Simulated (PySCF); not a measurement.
Isomers of C5H13PSe, from PBE0-D3(BJ)/def2-SVP geometry optimisation, gas phase (PySCF 2.14.0). One conformer each, no zero-point energy, no frequencies.

Task: Which is lower in electronic energy at this level?
A. `[CH3:1][CH2:2][C@@H:3]([CH3:4])[P@@H:5]([CH3:6])=[Se:7]` with C1–C2–C3–C4 178°, C2–C3–P5–C6 179°: A = 1633, B = 1017, C = 810.3 MHz, dipole 4.58 D
B. `[CH3:1][CH:2]([CH3:3])[P:4]([CH3:5])([CH3:6])=[Se:7]` with C1–C2–P4–C5 -171°: A = 1651, B = 1068, C = 947.2 MHz, dipole 4.91 D

Result: B. That is `CC(C)P(C)(C)=[Se]`, 9.1 kcal/mol below the other.

```json
{"SMILES": "CC(C)P(C)(C)=[Se]", "mapped SMILES": "[CH3:1][CH:2]([CH3:3])[P:4]([CH3:5])([CH3:6])=[Se:7]", "E (Eh)": "-2940.13455", "relative (kcal/mol)": "0.0", "relative (kJ/mol)": "0.0", "dipole (D)": "4.91"}
{"SMILES": "CC[C@@H](C)[P@@H](C)=[Se]", "mapped SMILES": "[CH3:1][CH2:2][C@@H:3]([CH3:4])[P@@H:5]([CH3:6])=[Se:7]", "E (Eh)": "-2940.12008", "relative (kcal/mol)": "9.1", "relative (kJ/mol)": "38.0", "dipole (D)": "4.58"}
```

Two timed runs behind this (PBE0-D3(BJ)/def2-SVP geometry optimisation; inputs of 20 atoms) took 1.9 min of wall time each, on one thread of Arm Neoverse V2 or Intel Xeon Platinum 8488C. The hosts were shared, so the times are rough.
